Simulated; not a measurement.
Calculated with an electronic-structure code (gas phase, PBE0-D4/def2-TZVP geometries, no zero-point term in ΔE). CCSD(T)/CBS is the MP2 limit (def2-TZVPP, def2-QZVPP) plus CCSD(T) − MP2 in def2-TZVPP, frozen cores. This one scheme is used for every species. DFT in def2-TZVPP. B3LYP here is the variant with VWN-RPA as its local correlation; programs differ in this. For Ge outer-core shells are correlated without core-valence functions, which leaves a few kJ/mol of doubt a bond. Scalar relativity is left out up to krypton. Each species was taken in one conformer, which may not be the lowest.

Reaction (ligand exchange at a Ge–O bond): `O=C[O][GeH3]` + `C=CN[SiH2]Cl` → `C=C[N]([GeH3])[SiH2]Cl` + `O=CO`

`O=C[O][GeH3]`:

Cartesian coordinates in Å:
```
O -0.039 1.055 1.484
C -0.190 -0.138 1.478
O -0.160 -0.892 0.398
Ge 0.141 0.049 -1.154
H -0.371 -0.735 2.384
H 1.513 0.716 -1.060
H -1.009 1.036 -1.355
H 0.115 -1.091 -2.175
```

`C=CN[SiH2]Cl`:

```xyz
11

C     1.896   -0.903   -0.552
C     0.618   -0.716   -0.236
N     0.078    0.415    0.359
Si   -1.592    0.752    0.519
Cl   -2.461    1.509   -1.192
H     2.215   -1.836   -0.994
H     2.649   -0.142   -0.379
H    -0.111   -1.500   -0.428
H     0.745    1.156    0.524
H    -1.743    1.782    1.567
H    -2.292   -0.516    0.813
```

`C=C[N]([GeH3])[SiH2]Cl`:

```xyz
14

C    -0.277   -1.889    1.120
C     0.278   -0.681    1.050
N     0.048    0.296    0.083
Ge   -1.147   -0.079   -1.300
Si    1.019    1.711    0.054
Cl    2.716    1.493   -1.098
H    -0.026   -2.547    1.941
H    -0.983   -2.263    0.387
H     0.984   -0.383    1.823
H    -0.666   -1.316   -2.070
H    -2.532   -0.329   -0.688
H    -1.135    1.172   -2.185
H     0.248    2.817   -0.549
H     1.473    1.998    1.432
```

`O=CO`:

Z-matrix (Å, degrees):
```
C
O 1 1.194
O 1 1.335 2 125.1
H 1 1.099 2 125.1 3 -180.0
H 3 0.969 1 107.3 2 0.0
```

```csv
level,ΔE (kJ/mol)
B3LYP-D4,26.8
MP2/def2-QZVPP,17.4
SCS-MP2/def2-QZVPP,23.2
CCSD/CBS(def2),22.8
```

What does CCSD(T)/CBS give? (Estimate.)

The calculation gave: +20.1 kJ/mol. The listed levels differ from it by 6.7, -2.7, 3.1, 2.7 kJ/mol.

Largest T1 diagnostic among the species: 0.016.

In def2-TZVPP, CCSD(T) changes the Hartree–Fock value by −22.0 kJ/mol (the triples alone add −2.6 kJ/mol) and MP2 changes it by −25.5 kJ/mol. The D4 term adds −11.7 kJ/mol with B3LYP and −6.6 kJ/mol with PBE0; it sums over pairs of atoms, weighted by their polarisabilities, and B3LYP, whose exchange is more repulsive, gets the larger term.

CCSD(T)/CBS has its own doubt, a few kJ/mol and more with outer-core shells, so smaller differences from it don't rank the levels.

Wall times of runs on species here (5 to 14 atoms): PBE0-D4/def2-TZVPP single point (4 runs), 1.6 to 9 s each on 2 to 4 threads, plus one NVIDIA H100 GPU for one of the runs; B3LYP-D4/def2-TZVPP single point (4 runs), 2 to 8 s each on 2 to 4 threads, plus one NVIDIA H100 GPU for one of the runs; MP2/def2-QZVPP single point (3 runs), 8 to 18 s each on 2 to 4 threads, plus one NVIDIA H100 GPU for one of the runs; CCSD(T)/def2-TZVPP single point (4 runs), 11 to 63 s each on 2 to 4 threads, plus one NVIDIA H100 GPU for one of the runs; PBE0-D4/def2-TZVP vibrational analysis (3 runs), 51 to 85 s each on 2 to 4 threads; CCSD(T)/def2-QZVPP single point, 8 min on 2 threads. They ran on various AMD EPYC and Intel Xeon processors (where recorded). Some hosts and some GPUs were shared, so the times are rough. The program was a development build.
